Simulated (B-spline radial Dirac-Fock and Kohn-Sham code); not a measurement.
# Electron momentum distribution of Th⁵⁹⁺: Compton profiles

System: Th⁵⁹⁺, configuration 1s2 2s2 2p6 3s2 3p6 3d10 4s2 4p1.

Model: the impulse approximation on Dirac-Fock orbitals of the configuration average with a finite nucleus. Program: a radial finite-basis atomic code. pz is in atomic units of momentum; subshell profiles are per electron, for a selection of subshells; open shells are spread over both j values by their weights.

| pz | J total | J 3p3/2 | J 4s1/2 | J 4p3/2 |
| --- | --- | --- | --- | --- |
| 0 | 1.003 | 0.0375 | 0.0983 | 0.0665 |
| 0.46 | 0.9997 | 0.0375 | 0.0971 | 0.0665 |
| 0.67 | 0.9966 | 0.0375 | 0.0958 | 0.0664 |
| 0.98 | 0.9899 | 0.0375 | 0.0930 | 0.0664 |
| 1.4 | 0.9772 | 0.0375 | 0.0878 | 0.0662 |
| 2.1 | 0.9482 | 0.0375 | 0.0764 | 0.0652 |
| 3.1 | 0.8952 | 0.0373 | 0.0571 | 0.0615 |
| 4.5 | 0.8140 | 0.0364 | 0.0330 | 0.0505 |
| 6.6 | 0.7084 | 0.0332 | 0.0158 | 0.0278 |
| 9.7 | 0.5867 | 0.0246 | 0.0135 | 0.00899 |
| 14 | 0.4207 | 0.0115 | 0.00658 | 0.00709 |
| 21 | 0.2241 | 0.00247 | 0.00159 | 0.00202 |
| 30 | 0.1079 | 0.00173 | 0.00108 | 0.000550 |
| 44 | 0.04155 | 0.00102 | 0.000142 | 0.000386 |
| 65 | 0.01447 | 0.000235 | 4.95e-05 | 9.25e-05 |
| 95 | 0.004991 | 3.18e-05 | 3.25e-05 | 1.23e-05 |
| 140 | 0.001509 | 3.08e-06 | 1.09e-05 | 1.17e-06 |

J(0) = 1.003. The 4s1/2 subshell gives the largest part, 20 %.

Mean momentum ⟨p⟩ by subshell (a.u.): 1s1/2 107, 2s1/2 38.1, 2p1/2 49.5, 2p3/2 40.4, 3s1/2 19.5, 3p1/2 23.0, 3p3/2 20.4, 3d3/2 24.4, 3d5/2 23.6, 4s1/2 12.2, 4p1/2 13.7, 4p3/2 12.7.

Values without a named source are computed, but for edge energies of neutral atoms, which are taken from tables.
